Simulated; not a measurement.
Consider the ligand exchange at a B–C bond: `OB(Cl)CF` + H₂S → `OB(S)Cl` + fluoromethane.

Gas-phase electronic energies from the program, PBE0-D4/def2-TZVP geometries. CBS: MP2 limit from def2 TZ/QZ plus the TZ coupled-cluster correction, frozen cores. This one scheme is used for every species. DFT in def2-TZVPP. B3LYP here is the variant with VWN-RPA as its local correlation; programs differ in this. HSE06 is defined as in plane-wave codes. One conformer a species, not always the lowest.

(1) Is it downhill or uphill in electronic energy at CCSD(T)/CBS, and by how much? (Estimate.)

(2) What do these levels give: LDA (SPW92), PBE-D4, B97M-V, PBE0-D4, PBE-QIDH, B3LYP, HSE06, BHLYP, RPA@PBE/def2-TZVPP, HF/def2-QZVPP, SCS-MP2/def2-QZVPP, CCSD/CBS(def2)? (An estimate is asked.)

Largest T1 diagnostic among the species: 0.012.

Answers

(1) Computed: Downhill: ΔE = -18.4 kcal/mol.

(2) The calculation gave: LDA (SPW92) -17.5, PBE-D4 -18.7, B97M-V -18.6, PBE0-D4 -18.7, PBE-QIDH -19.2, B3LYP -17.9, HSE06 -18.6, BHLYP -17.8, RPA@PBE/def2-TZVPP -17.5, HF/def2-QZVPP -17.8, SCS-MP2/def2-QZVPP -19.2, CCSD/CBS(def2) -17.9 kcal/mol.

Leaving LDA and LC-ωPBE aside and taking each functional with its dispersion term where it has one, the values, not all of them listed here, spread over 1.9 kcal/mol, from PBE-QIDH to CAM-B3LYP-D4. LDA lies +1.0 kcal/mol from PBE without D4.

Wall-clock times of runs on species here (3 to 8 atoms): PBE-D4/def2-TZVPP single point (4 runs), 0.2 to 2.5 s each; B3LYP-D4/def2-TZVPP single point (4 runs), 0.25 to 4.6 s each; CCSD(T)/def2-QZVPP single point (2 runs), 8 to 16 s each; PBE0-D4/def2-TZVP vibrational analysis (4 runs), 2.9 s to 2 min each. They ran on 2 threads of Arm Neoverse V2 (where recorded). Some hosts were shared, so the times are rough. The program was a development build.
